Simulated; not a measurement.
Gas-phase electronic energies from the program, PBE0-D4/def2-TZVP geometries. CCSD(T)/CBS is the MP2 limit (def2-TZVPP, def2-QZVPP) plus CCSD(T) − MP2 in def2-TZVPP, frozen cores. This one scheme is used for every species. Functionals use def2-TZVPP. B3LYP here is the variant with VWN-RPA as its local correlation; programs differ in this. One conformer a species, not always the lowest.

`C[SiH2][SiH](O)Cl` + NH₃ → `C[SiH2][SiH](N)O` + HCl  (ligand exchange at the Si–Cl bond)

`C[SiH2][SiH](O)Cl`:

Z-matrix (Å, degrees):
```
C
Si 1 1.873
H 1 1.092 2 110.4
H 1 1.092 2 110.8 3 120.2
H 1 1.092 2 110.4 3 -119.6
Si 2 2.336 1 109.8 3 61.1
H 2 1.490 1 111.3 3 -59.7
H 2 1.490 1 111.3 3 179.8
Cl 6 2.074 2 108.2 1 58.4
O 6 1.642 2 107.3 1 -60.1
H 6 1.487 2 116.2 1 175.3
H 10 0.959 6 118.2 2 179.0
```

NH₃:

Z-matrix (Å, degrees):
```
N
H 1 1.013
H 1 1.013 2 107.1
H 1 1.013 2 107.1 3 -114.5
```

`C[SiH2][SiH](N)O`:

Z-matrix (Å, degrees):
```
C
Si 1 1.876
H 1 1.092 2 110.7
H 1 1.092 2 110.0 3 -119.2
H 1 1.092 2 111.3 3 120.4
Si 2 2.339 1 112.5 3 62.8
H 2 1.492 1 110.5 3 -59.3
H 2 1.494 1 110.0 3 -176.9
O 6 1.659 2 103.1 1 39.1
N 6 1.710 2 110.3 1 163.7
H 6 1.493 2 114.8 1 -79.6
H 9 0.959 6 117.4 2 -179.6
H 10 1.005 6 122.9 2 146.6
H 10 1.006 6 123.3 2 -46.8
```

HCl:

Cartesian coordinates in Å:
```
Cl -0.370 -0.247 -0.460
H 0.370 0.247 0.460
```

```tsv
level	ΔE (kcal/mol)
r2SCAN-D4	12.7
PBE0-D4	12.7
B2PLYP	11.8
B3LYP	11.8
HF/def2-TZVPP	12.2
MP2/def2-TZVPP	12.0
HF/CBS(def2)	12.1
MP2/CBS(def2)	12.8
```

(1) What does CCSD(T)/CBS give? (An estimate is asked.)

Largest T1 diagnostic among the species: 0.011.

Answers

(1) Computed: +12.0 kcal/mol. The listed levels differ from it by 0.7, 0.7, -0.2, -0.2, 0.2, 0.0, 0.1, 0.8 kcal/mol.

CCSD(T)/CBS has its own doubt, a few kJ/mol and more with outer-core shells, so smaller differences from it don't rank the levels.

Wall-clock times of runs on species here (2 to 14 atoms): PBE0-D4/def2-TZVPP single point (4 runs), 0.2 to 4.5 s each on 2 to 4 threads; CCSD(T)/def2-QZVPP single point (2 runs), 0.95 to 10 s each on 2 threads; PBE0-D4/def2-TZVP relaxation (4 runs), 0.65 to 48 s each on 2 to 4 threads; CCSD(T)/def2-TZVPP single point (4 runs), 0.25 s to 9.9 min each on 2 to 4 threads. They ran on various AMD EPYC and Arm Neoverse processors (where recorded). Some hosts were shared, and the program was a development build.
